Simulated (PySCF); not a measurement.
The vertical singlet excitations below were computed for one of the candidates. Level of theory: TDDFT CAM-B3LYP/def2-SVPD, vertical, gas phase, core orbitals frozen in the response in PySCF. Geometries: PBE0-D3(BJ)/def2-SVP, one conformer each.

```csv
state,E (eV),f
S1,4.12,0.0000
S2,8.36,0.0003
S3,8.57,0.0014
S4,9.05,0.0032
S5,9.09,0.0014
S6,9.10,0.0029
S7,9.31,0.146
S8,9.56,0.0014
S9,9.61,0.025
S10,9.85,0.0007
```

Orbital energies (eV): HOMO-3 -14.48, HOMO-2 -14.45, HOMO-1 -14.36, HOMO -11.05, LUMO -1.85, LUMO+1 1.12, LUMO+2 1.94.

Question: Which structure fits?
A. `C(F)(C(=O)C(F)(F)F)(F)F`
B. `CC#C[C@]1(F)CCOC1`
C. `C#C[C@@H]1CC[C@]1(F)OC`
D. `C(=C)[C@H]1CCC(F)=CO1`

Answer: A. Its S1, at 4.12 eV, is the lowest among the candidates; the nearest of the others has S1 at 5.82 eV. S1 is HOMO→LUMO (97%). S1 has the pattern of n→π* at C=O. At the same level the other candidates give, for their lowest levels:
- `CC#C[C@]1(F)CCOC1`: 6.18 eV (f 0.000); 6.64 eV (f 0.001); 6.83 eV (f 0.000); 7.08 eV (f 0.012); 7.19 eV (f 0.006); T1 5.27 eV; HOMO -8.85, LUMO 1.06 eV
- `C=C[C@H]1CCC(F)=CO1`: 5.82 eV (f 0.028); 6.21 eV (f 0.005); 6.44 eV (f 0.062); 6.65 eV (f 0.124); 7.07 eV (f 0.006); T1 4.08 eV; HOMO -7.65, LUMO 0.95 eV
- `C#C[C@@H]1CC[C@]1(F)OC`: 6.37 eV (f 0.000); 6.61 eV (f 0.003); 6.62 eV (f 0.004); 7.51 eV (f 0.034); 7.68 eV (f 0.036); T1 5.25 eV; HOMO -8.95, LUMO 1.33 eV

Shape of the structure used: `[O:1]=[C:2]([C:3]([F:4])([F:5])[F:6])[C:7]([F:8])([F:9])[F:10]`: O1–C2–C3–F4 -14°, O1–C2–C7–F8 99°.
Triplets come from the Tamm–Dancoff approximation.

Timing: 4 timed runs behind this (TDDFT CAM-B3LYP/def2-SVPD; inputs of 10 to 18 atoms) took 2 to 12 min of wall time each, on one thread (processor not recorded).
